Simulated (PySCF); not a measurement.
**CAM-B3LYP on Ra⁺ (radium, charge +1)**

Configuration: [Rn] 7s1, 2S determinant. Calculation: PySCF 2.14, in ANO-RCC-VTZP (9s8p5d3f2g, 97 functions); scalar relativity by spin-free X2C-1e.

```
Total energy                        : -24981.54 hartree
One-electron energy                 : -33971.70 hartree
Hartree (Coulomb) energy            : 9439.48 hartree
Exchange-correlation energy         : -449.32 hartree
⟨S²⟩                                : 0.7503
⟨L²⟩                                : 0.000
Sum of ⟨r⟩                          : 51.91 bohr
Sum of ⟨r²⟩                         : 79.35 bohr²
Langevin diamagnetic susceptibility : -62.8 ×10⁻⁶ cm³/mol
Time after the integrals            : of the order of 27 core-seconds
```

```csv
shell,electrons,mean orbital energy (hartree),"rms radius, mean of both spins (bohr)"
1s α,1,-3816.66914,0.0163
1s β,1,-3816.66869,0.0163
2s α,1,-702.76250,0.0661
2s β,1,-702.76221,0.0661
2p α,3,-596.46931,0.0617
2p β,3,-596.46916,0.0617
3s α,1,-175.13754,0.169
3s β,1,-175.13723,0.169
3p α,3,-145.02598,0.173
3p β,3,-145.02580,0.173
3d α,5,-115.23612,0.158
3d β,5,-115.23597,0.158
4s α,1,-43.47575,0.366
4s β,1,-43.47525,0.366
4p α,3,-33.52586,0.391
4p β,3,-33.52554,0.391
4d α,5,-22.35469,0.412
4d β,5,-22.35438,0.412
4f α,7,-10.50309,0.420
4f β,7,-10.50280,0.420
5s α,1,-9.37325,0.777
5s β,1,-9.37221,0.777
5p α,3,-6.36168,0.874
5p β,3,-6.36087,0.874
5d α,5,-2.90988,1.06
5d β,5,-2.90878,1.06
6s α,1,-1.64048,1.78
6s β,1,-1.63689,1.78
6p α,3,-0.92541,2.21
6p β,3,-0.92152,2.21
7s α,1,-0.34268,4.55
```

Spin-orbit coupling, which splits the p, d and f shells strongly at this Z, is absent.

Densities and radii are taken from the X2C orbitals without a picture-change correction, which distorts them close to the nucleus.
